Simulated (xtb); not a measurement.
C5H12Si, SMILES C[C@@H]1[Si@@H](C)CC1. All values are semi-empirical tight-binding results from xtb (GFN2-xTB unless named), good for trends rather than for accurate numbers. Geometry optimised at GFN2-xTB. The structure was generated by enumeration; whether it is a known compound was not checked.

Optimised geometry:

Bonds (Å): C1–C2 1.520, C1–H7 1.088, C1–H8 1.088, C1–H9 1.090, C2–C3 1.544, C2–Si5 1.922, C2–H10 1.093, C3–C4 1.541, C3–H11 1.090, C3–H12 1.089, C4–Si5 1.913, C4–H13 1.088, C4–H14 1.087, Si5–C6 1.896, Si5–H15 1.470, C6–H16 1.086, C6–H17 1.085, C6–H18 1.085. Angles (°): C2–C1–H7 110.6, C2–C1–H8 110.7, C2–C1–H9 110.8, H7–C1–H8 108.2, H7–C1–H9 108.2, H8–C1–H9 108.3, C1–C2–C3 114.7, C1–C2–Si5 120.0, C1–C2–H10 108.3, C3–C2–Si5 90.3, C3–C2–H10 109.9, Si5–C2–H10 112.4, C2–C3–C4 100.1, C2–C3–H11 114.0, C2–C3–H12 110.1, C4–C3–H11 113.9, C4–C3–H12 110.5, H11–C3–H12 108.0, C3–C4–Si5 90.7, C3–C4–H13 111.8, C3–C4–H14 113.7, Si5–C4–H13 114.1, Si5–C4–H14 118.6, H13–C4–H14 107.3, C2–Si5–C4 76.2, C2–Si5–C6 118.8, C2–Si5–H15 114.2, C4–Si5–C6 118.6, C4–Si5–H15 114.5, C6–Si5–H15 110.8, Si5–C6–H16 111.8, Si5–C6–H17 110.6, Si5–C6–H18 110.9, H16–C6–H17 107.9, H16–C6–H18 107.9, H17–C6–H18 107.6.
Charge 0, spin multiplicity 1.

The orbital gap is 4.93 eV. The dipole moment comes out as 0.75 D. The zero-point energy is 97.1 kcal/mol. The G − E(el) at 298.15 K (modified RRHO) is 76.6 kcal/mol and the static polarisability (D4 model) is 84.8 bohr³. The solvation energy, GFN2-xTB/ALPB(water) is -0.5 kcal/mol. The solvation energy, GFN2-xTB/ALPB(dmso) comes out as -5.0 kcal/mol.

Computed atomic charges and the Wiberg bond orders between heavy atoms:
charges (e) C1 -0.10, C2 -0.12, C3 -0.07, C4 -0.16, Si5 0.48, C6 -0.20, H7 0.02, H8 0.02, H9 0.03, H10 0.02, H11 0.01, H12 0.02, H13 0.02, H14 0.01, H15 -0.07, H16 0.04, H17 0.03, H18 0.03. Bond orders C1–C2 1.03, C2–C3 1.02, C3–C4 1.02, C2–Si5 0.86, C4–Si5 0.88, Si5–C6 0.89.
